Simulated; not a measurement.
A made-up structure of C2H6BN, closed shell:

```
10
angstrom
B -0.6813 1.6848 -1.3544
N 0.7069 -0.0112 0.1161
C -0.0172 0.9004 -0.6710
C -0.1861 -1.0609 0.7590
H -1.3065 2.4324 -2.0048
H 1.4126 -0.4702 -0.4597
H 1.2141 0.4956 0.8416
H 0.4097 -1.7503 1.3618
H -0.9292 -0.5890 1.4047
H -0.7140 -1.6352 -0.0047
```

It is relaxed with PBE-D4/def2-SVP and then PBE0-D4/def2-TZVP. Atoms count as bonded within 1.22 times the sum of their covalent radii (H–H: 0.88 Å). The end point is not checked to be a true minimum.

Does its bonding change? (A judgement: the text doesn't fix the answer.)

The calculation gives: No: no bond forms or breaks.

Where it ends: The first stage lowers the energy by 0.48 eV in 8 steps. It ends as C₂H₆BN ([BH][C][NH2][CH3]):
B1  (-0.726, 1.708, -1.378)
N2  (0.698, -0.032, 0.130)
C3  (0.010, 0.896, -0.663)
C4  (-0.176, -1.065, 0.763)
H5  (-1.362, 2.453, -2.029)
H6  (1.414, -0.528, -0.413)
H7  (1.216, 0.435, 0.883)
H8  (0.429, -1.750, 1.364)
H9  (-0.905, -0.536, 1.372)
H10  (-0.689, -1.585, -0.041)
(Å)

Labels in which every atom is bracketed show which atoms are joined, not bond orders.

For scale, one of the runs: PBE0-D4/def2-TZVP relaxation, 160 basis functions, launched by `dft run in.yaml --threads 2 --pin off --events-out ev --progress --plain --max-ram 4352MiB`. The run took about 24 s on 2 CPU threads of an Arm Neoverse V1 (shared host).
